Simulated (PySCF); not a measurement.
In2(mu-Cl)2(Me)4 (C4H12Cl2In2), SMILES [CH3][In]([CH3])[Cl].[CH3][In]([CH3])[Cl] (of the two monomers; the molecule is their bridged dimer), neutral, multiplicity 1.

Geometry: B3LYP-D3(BJ)/def2-SVP. The isomer is the one that the SMILES or the coordinates give; other isomers of the formula were not compared. The def2 effective core potentials stand for the cores of In; spin–orbit coupling is left out.

All values below come from B3LYP-D3(BJ)/def2-SVP (PySCF).

Frequencies are harmonic and unscaled.

A small imaginary wavenumber (i) marks a very flat motion, where grid noise or a shallow saddle decides the sign.

Computed normal modes with their intensities:
| mode | ν (cm⁻¹) | IR (km/mol) | moving atoms (share of kinetic energy) |
|---|---|---|---|
| 1 | 1i | 0.0 | H 100 % |
| 2 | 11 | 0.0 | H 99 % |
| 3 | 24 | 1.0 | C 45 %, Cl 30 %, H 21 % |
| 4 | 42 | 0.0 | H 100 % |
| 5 | 63 | 0.0 | C 53 %, H 46 % |
| 6 | 76 | 0.0 | C 37 %, H 35 %, In 21 % |
| 7 | 84 | 0.2 | H 46 %, In 30 %, C 19 % |
| 8 | 87 | 0.0 | C 52 %, In 26 %, H 22 % |
| 9 | 96 | 0.4 | Cl 47 %, C 36 %, H 16 % |
| 10 | 103 | 0.0 | C 40 %, In 30 %, H 29 % |
| 11 | 107 | 15.0 | C 56 %, H 28 %, In 15 % |
| 12 | 115 | 1.6 | C 52 %, H 28 %, In 11 %, Cl 10 % |
| 13 | 123 | 7.7 | Cl 38 %, C 24 %, In 24 %, H 14 % |
| 14 | 130 | 2.7 | C 38 %, In 25 %, H 24 %, Cl 13 % |
| 15 | 186 | 0.0 | Cl 82 %, In 8 % |
| 16 | 225 | 114.6 | Cl 79 %, In 19 % |
| 17 | 231 | 41.9 | Cl 76 %, In 24 % |
| 18 | 242 | 1.5 | Cl 85 %, In 15 % |
| 19 | 470 | 16.2 | C 80 %, H 19 % |
| 20 | 472 | 0.3 | C 79 %, H 19 % |
| 21 | 528 | 2.3 | C 63 %, In 19 %, H 17 % |
| 22 | 530 | 48.4 | C 64 %, In 19 %, H 17 % |
| 23 | 696 | 0.1 | H 86 %, C 14 % |
| 24 | 696 | 0.0 | H 86 %, C 14 % |
| 25 | 701 | 2.7 | H 86 %, C 14 % |
| 26 | 707 | 16.4 | H 85 %, C 14 % |
| 27 | 736 | 0.2 | H 82 %, C 16 % |
| 28 | 748 | 183.1 | H 83 %, C 16 % |
| 29 | 749 | 102.4 | H 82 %, C 17 % |
| 30 | 757 | 3.3 | H 82 %, C 17 % |
| 31 | 1180 | 0.2 | H 81 %, C 19 % |
| 32 | 1184 | 0.1 | H 81 %, C 19 % |
| 33 | 1185 | 0.0 | H 83 %, C 17 % |
| 34 | 1188 | 0.0 | H 83 %, C 17 % |
| 35 | 1427 | 0.1 | H 95 % |
| 36 | 1429 | 1.2 | H 95 % |
| 37 | 1429 | 0.4 | H 95 % |
| 38 | 1430 | 1.6 | H 95 % |
| 39 | 1433 | 0.3 | H 95 % |
| 40 | 1435 | 4.4 | H 95 % |
| 41 | 1435 | 0.2 | H 95 % |
| 42 | 1441 | 0.3 | H 95 % |
| 43 | 3046 | 0.5 | H 98 % |
| 44 | 3046 | 28.8 | H 98 % |
| 45 | 3047 | 4.7 | H 98 % |
| 46 | 3047 | 0.0 | H 98 % |
| 47 | 3155 | 0.4 | H 90 %, C 10 % |
| 48 | 3155 | 8.0 | H 90 %, C 10 % |
| 49 | 3155 | 5.0 | H 90 %, C 10 % |
| 50 | 3155 | 4.2 | H 90 %, C 10 % |
| 51 | 3161 | 7.0 | H 90 %, C 10 % |
| 52 | 3162 | 0.1 | H 90 %, C 10 % |
| 53 | 3163 | 4.0 | H 90 %, C 10 % |
| 54 | 3163 | 1.3 | H 90 %, C 10 % |
